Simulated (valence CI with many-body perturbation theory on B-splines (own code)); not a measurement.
# Fr⁵⁺: electric-dipole lines

Computed by valence CI with perturbative core correlation (CI+MBPT): four valence electrons over a frozen Dirac-Fock core [Xe] 4f14 5d10, a basis of 11 s, 11 p, 9 d, 7 f, 5 g, 2 h, 1 i functions for each j, with the one-electron correlation potential Σ1 (screened to all orders), the two-electron term Σ2, the three-electron term Σ3, Breit, model QED; selected single and double excitations, second order for the rest, scaled by the run's own slope (own B-spline code, finite nucleus).

With an open or low-lying f shell, different configurations can be misplaced against each other by up to about 5,000 cm⁻¹. No measured levels were compared; by estimate levels hold to about 250 cm⁻¹ or 0.2 % of their energy and the worst to 1 %, as in measured heavy ions of charge 2 to 7; those with d or f electrons hold less well. Core correlation moves these levels by up to 16000 cm⁻¹, and in measured spectra 5 to 20 % of such shifts remained as error; rates that hang on mixing are uncertain with them. The list stops below the first excitations out of the core.

Lines 151 to 200 of 218 in falling wavelength, among levels below 39.876 eV, chosen from the strongest by gf and those to the six lowest levels. Wavelengths and rates use the calculated energies, so an error of 400 cm⁻¹ moves a line at 695.8 Å by 0.28 % and its rate by three times that or more. Electric multipoles are in the length gauge, E1 and E2 with the static RPA response of the core. Weak lines are less certain than strong ones. Lines between different terms over intervals too small for the method are left out, as are lines whose strength nearly cancels. The highest levels of a list are the least certain.

Levels are named by their leading jj configuration (3d3/2^4 stands for four electrons in 3d with j = 3/2), which in mixed levels can hold well under half, so a name can repeat and another be missing. Letters in brackets count levels of one name in rising energy.

| λ vac (Å) | Upper | Lower | A (s⁻¹) | log gf | Branch % |
| --- | --- | --- | --- | --- | --- |
| 695.8 | (6s 6p1/2 6p3/2^2) J=2 [a] | (6s^2 6p1/2 6p3/2) J=2 | 2.94e+06 | -2.97 | 15.1 |
| 678.1 | (6s^2 6p1/2 6d3/2) J=2 | (6s^2 6p1/2 6p3/2) J=2 | 2.67e+08 | -1.04 | 93.7 |
| 675.9 | (6s^2 6p3/2 6d3/2) J=1 | (6s^2 6p3/2^2) J=0 | 1.26e+07 | -2.59 | 0.0 |
| 668.6 | (6s 6p1/2 6p3/2^2) J=2 [a] | (6s^2 6p1/2 6p3/2) J=1 | 1.48e+06 | -3.30 | 7.6 |
| 652.1 | (6s^2 6p1/2 6d3/2) J=2 | (6s^2 6p1/2 6p3/2) J=1 | 1.59e+07 | -2.30 | 5.6 |
| 651.9 | (6s 6p1/2 6p3/2^2) J=3 | (6s^2 6p1/2 6p3/2) J=2 | 4.54e+08 | -0.69 | 81.3 |
| 645.2 | (6s^2 6p3/2 6d5/2) J=2 | (6s^2 6p3/2^2) J=2 | 5.85e+08 | -0.74 | 79.2 |
| 633.7 | (6s 6p1/2^2 6d3/2) J=1 | (6s 6p1/2^2 6p3/2) J=2 | 1.99e+08 | -1.44 | 16.3 |
| 626.7 | (6s 6p1/2^2 6d3/2) J=2 | (6s 6p1/2^2 6p3/2) J=2 | 9.00e+08 | -0.58 | 68.5 |
| 622.9 | (6s^2 6p3/2 6d5/2) J=1 | (6s^2 6p3/2^2) J=0 | 2.38e+09 | -0.38 | 37.0 |
| 617.3 | (6s^2 6p3/2 6d3/2) J=2 | (6s^2 6p3/2^2) J=2 | 8.77e+06 | -2.60 | 0.0 |
| 616.3 | (6s^2 6p3/2 6d3/2) J=3 | (6s^2 6p3/2^2) J=2 | 9.33e+08 | -0.43 | 4.1 |
| 613.3 | (6s^2 6p3/2 6d3/2) J=1 | (6s^2 6p3/2^2) J=2 | 1.90e+08 | -1.49 | 0.7 |
| 609.6 | (6s^2 6p1/2 6d3/2) J=1 | (6s^2 6p1/2 6p3/2) J=2 | 2.74e+08 | -1.34 | 1.0 |
| 597.1 | (6s^2 6p1/2 6d5/2) J=2 | (6s^2 6p1/2 6p3/2) J=2 | 6.68e+07 | -1.75 | 0.6 |
| 596.6 | (6s^2 6p1/2 6d5/2) J=3 | (6s^2 6p1/2 6p3/2) J=2 | 7.66e+09 | 0.46 | 98.9 |
| 578.4 | (6s 6p1/2^2 6p3/2) J=1 | (6s^2 6p1/2^2) J=0 | 2.48e+09 | -0.43 | 74.6 |
| 576.9 | (6s^2 6p1/2 6d5/2) J=2 | (6s^2 6p1/2 6p3/2) J=1 | 1.19e+10 | 0.47 | 99.4 |
| 573.1 | (6s 6p1/2 6p3/2^2) J=0 | (6s^2 6p1/2 6p3/2) J=1 | 1.12e+09 | -1.26 | 100.0 |
| 571.0 | (6s 6p1/2 6p3/2^2) J=1 [a] | (6s^2 6p1/2 6p3/2) J=2 | 2.43e+07 | -2.45 | 0.3 |
| 569.3 | (6s^2 6p3/2 6d5/2) J=1 | (6s^2 6p3/2^2) J=2 | 1.28e+09 | -0.73 | 19.9 |
| 564.4 | (6s^2 6p3/2 6d5/2) J=3 | (6s^2 6p3/2^2) J=2 | 2.34e+10 | 0.89 | 92.8 |
| 560.9 | (6s^2 6p3/2 7s) J=1 | (6s^2 6p3/2^2) J=0 | 1.95e+09 | -0.56 | 6.7 |
| 556.0 | (6s 6p1/2 6p3/2^2) J=2 [b] | (6s^2 6p1/2 6p3/2) J=2 | 9.95e+09 | 0.36 | 68.6 |
| 552.5 | (6s 6p1/2 6p3/2^2) J=1 [a] | (6s^2 6p1/2 6p3/2) J=1 | 3.92e+09 | -0.27 | 48.9 |
| 550.1 | (6s^2 6p1/2 7s) J=1 | (6s^2 6p1/2 6p3/2) J=2 | 8.92e+07 | -1.92 | 0.9 |
| 548.1 | (6s 6p3/2^3) J=2 | (6s^2 6p3/2^2) J=2 | 1.40e+10 | 0.50 | 92.9 |
| 548.0 | (6s 6p3/2^3) J=1 | (6s^2 6p3/2^2) J=0 | 2.14e+10 | 0.46 | 80.8 |
| 538.5 | (6s 6p1/2 6p3/2^2) J=2 [b] | (6s^2 6p1/2 6p3/2) J=1 | 4.05e+09 | -0.06 | 27.9 |
| 532.9 | (6s^2 6p1/2 7s) J=1 | (6s^2 6p1/2 6p3/2) J=1 | 8.20e+09 | 0.02 | 80.2 |
| 532.4 | (6s 6p1/2 6p3/2^2) J=1 [b] | (6s^2 6p1/2 6p3/2) J=2 | 2.12e+10 | 0.43 | 90.3 |
| 531.3 | (6s^2 6p3/2 7s) J=2 | (6s^2 6p3/2^2) J=2 | 1.30e+10 | 0.44 | 72.6 |
| 526.9 | (6s^2 6p1/2 7s) J=0 | (6s^2 6p1/2 6p3/2) J=1 | 1.28e+10 | -0.27 | 100.0 |
| 517.1 | (6s^2 6p3/2 7s) J=1 | (6s^2 6p3/2^2) J=2 | 2.47e+10 | 0.47 | 85.1 |
| 516.3 | (6s 6p1/2 6p3/2^2) J=1 [b] | (6s^2 6p1/2 6p3/2) J=1 | 5.71e+08 | -1.16 | 2.4 |
| 506.1 | (6s 6p3/2^3) J=1 | (6s^2 6p3/2^2) J=2 | 4.66e+09 | -0.27 | 17.5 |
| 492.1 | (6s^2 6p3/2 6d5/2) J=2 | (6s^2 6p1/2 6p3/2) J=2 | 1.43e+07 | -2.59 | 1.9 |
| 478.3 | (6s^2 6p3/2 6d5/2) J=2 | (6s^2 6p1/2 6p3/2) J=1 | 1.38e+08 | -1.62 | 18.8 |
| 475.7 | (6s^2 6p3/2 6d3/2) J=2 | (6s^2 6p1/2 6p3/2) J=2 | 1.99e+10 | 0.53 | 65.6 |
| 475.1 | (6s^2 6p3/2 6d3/2) J=3 | (6s^2 6p1/2 6p3/2) J=2 | 2.18e+10 | 0.71 | 95.9 |
| 474.4 | (5f5/2 6s 6p1/2^2) J=2 | (6s^2 6p3/2^2) J=2 | 2.19e+04 | -5.43 | 0.0 |
| 473.3 | (6s^2 6p3/2 6d3/2) J=1 | (6s^2 6p1/2 6p3/2) J=2 | 3.56e+09 | -0.45 | 13.6 |
| 470.3 | (5f5/2 6s 6p1/2^2) J=3 | (6s^2 6p3/2^2) J=2 | 3.63e+07 | -2.07 | 6.2 |
| 469.6 | (6s^2 6p1/2 6d3/2) J=1 | (6s^2 6p1/2^2) J=0 | 2.81e+10 | 0.44 | 98.9 |
| 462.8 | (6s^2 6p3/2 6d3/2) J=2 | (6s^2 6p1/2 6p3/2) J=1 | 1.04e+10 | 0.22 | 34.4 |
| 460.5 | (6s^2 6p3/2 6d3/2) J=1 | (6s^2 6p1/2 6p3/2) J=1 | 2.24e+10 | 0.33 | 85.5 |
| 456.2 | (6s^2 6p3/2 6d3/2) J=0 | (6s^2 6p1/2 6p3/2) J=1 | 2.37e+10 | -0.13 | 100.0 |
| 446.7 | (6s^2 6p3/2 6d5/2) J=1 | (6s^2 6p1/2 6p3/2) J=2 | 2.70e+09 | -0.62 | 42.2 |
| 446.3 | (6s 6p1/2 6p3/2^2) J=1 [a] | (6s^2 6p1/2^2) J=0 | 3.74e+09 | -0.47 | 46.7 |
| 443.6 | (6s^2 6p3/2 6d5/2) J=3 | (6s^2 6p1/2 6p3/2) J=2 | 1.79e+09 | -0.43 | 7.1 |

(1) How does gf follow from A for the line at 609.6 Å?

Answers

(1) gf = 1.4992 × (2J+1)_upper × A / σ², with σ = 164031 cm⁻¹ and 2J+1 = 3: gf = 0.0459.

The run behind this needed 8.2 min (wall time) on one thread of Intel Xeon at 2.3 GHz. The host was shared with other jobs.
